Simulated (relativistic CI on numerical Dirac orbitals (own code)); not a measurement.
One change at a time: Bk XL

Base calculation: Dirac-Coulomb-Breit CI, separate exchange-only KLI orbitals for each configuration, model QED, unscaled Slater integrals.

Configurations in the expansion (outside the closed core [Ar] 3d10): 4s²4p⁶4d¹⁰4f¹², 4s²4p⁶4d⁹4f¹³, 4s²4p⁶4d¹⁰4f¹¹5s, 4s²4p⁶4d⁸4f¹⁴, 4s²4p⁶4d¹⁰4f¹⁰5s², 4s²4p⁶4d¹⁰4f¹¹5p, 4s²4p⁵4d¹⁰4f¹³, 4s²4p⁶4d¹⁰4f¹⁰5s5p, 4s²4p⁶4d¹⁰4f¹¹5d, 4s²4p⁶4d¹⁰4f¹⁰5p², 4s²4p⁶4d¹⁰4f¹⁰5s5d, 4s²4p⁶4d⁹4f¹²5s, 4s²4p⁶4d⁹4f¹¹5s², 4s4p⁶4d¹⁰4f¹³, 4s²4p⁴4d¹⁰4f¹⁴, 4s²4p⁶4d¹⁰4f¹¹5f, 4s²4p⁶4d⁸4f¹³5s, 4s²4p⁶4d⁹4f¹²5p, 4s²4p⁶4d¹⁰4f¹¹6s, 4s²4p⁶4d¹⁰4f¹¹5g, 4s²4p⁵4d⁹4f¹⁴, 4s²4p⁶4d¹⁰4f¹¹6p, 4s²4p⁶4d¹⁰4f¹¹6d, 4s²4p⁶4d⁸4f¹³5d, 4s²4p⁵4d¹⁰4f¹²5s, 4p⁶4d¹⁰4f¹⁴, 4s²4p⁶4d¹⁰4f¹¹7s, 4s4p⁶4d⁹4f¹⁴, 4s²4p⁴4d¹⁰4f¹³5s, 4s4p⁶4d¹⁰4f¹²5s, 4s4p⁵4d¹⁰4f¹⁴, 4s4p⁵4d¹⁰4f¹³5s, 4p⁶4d¹⁰4f¹³5s, 4s4p⁶4d¹⁰4f¹²6s. Levels of other configurations are missing.

Variants: (1) only the first 3 configurations; (2) one mean potential for all configurations. Shifts of the energy above 4s²4p⁶4d¹⁰4f¹² ³H6, in cm⁻¹, for the lowest level and the first level of each name with at least 55 % of one term (blank where a level changes its place among those of its configuration and J or its character, or is not in the variant):

| Level | Base | Δ(1) | Δ(2) |
| --- | --- | --- | --- |
| 4s²4p⁶4d¹⁰4f¹² ³H6 | 0 | 0 | 0 |
| 4s²4p⁶4d¹⁰4f¹² ³F4 | 13500 | +1684 | +6 |
| 4s²4p⁶4d¹⁰4f¹² ³H5 | 125396 | -105 | -188 |
| 4s²4p⁶4d¹⁰4f¹² ³P0 | 143286 | +7236 | -11 |
| 4s²4p⁶4d¹⁰4f¹² ³F3 | 146366 | +1342 | -187 |
| 4s²4p⁶4d¹⁰4f¹² ³P2 | 191354 | +2819 | -191 |
| 4s²4p⁶4d¹⁰4f¹² ¹I6 | 205775 | +126 | -190 |
| 4s²4p⁶4d¹⁰4f¹² ³P1 | 222478 | +3908 | -188 |
| 4s²4p⁶4d¹⁰4f¹² ³H4 | 264695 | +516 | -381 |
| 4s²4p⁶4d¹⁰4f¹² ¹S0 | 418439 | +9643 | -372 |
| 4s²4p⁶4d¹⁰4f¹¹5s ⁵I°8 | 2051118 | +3717 | +1953 |
| 4s²4p⁶4d¹⁰4f¹¹5s ³I°7 | 2069709 | +4181 | +2130 |
| 4s²4p⁶4d¹⁰4f¹¹5s ³D°3 | 2162854 | +10206 | +1440 |
| 4s²4p⁶4d¹⁰4f¹¹5s ⁵I°7 | 2178541 | +3501 | +2761 |

At this charge energies of transitions that change n are usually good to better than 1 %, and those within a shell (Δn = 0) to a few per cent. Terms inside the open d or f shell come out 10 to 20 % too wide with unscaled integrals.

Ionisation energy from the two ground configurations alone: base 1800.38 eV. The NIST ASD value (theoretical) is 1720 eV. The gap of more than 2 % comes from missing correlation, or from a tabulated value that is itself an estimate.

LS names give the leading component of a level, which can be under half, so a name can repeat, a term be missing and a line seem to break the LS rules.

Timing: 3 timed runs behind this took 0.24 to 14 s of wall time each, on one thread (processor not recorded).
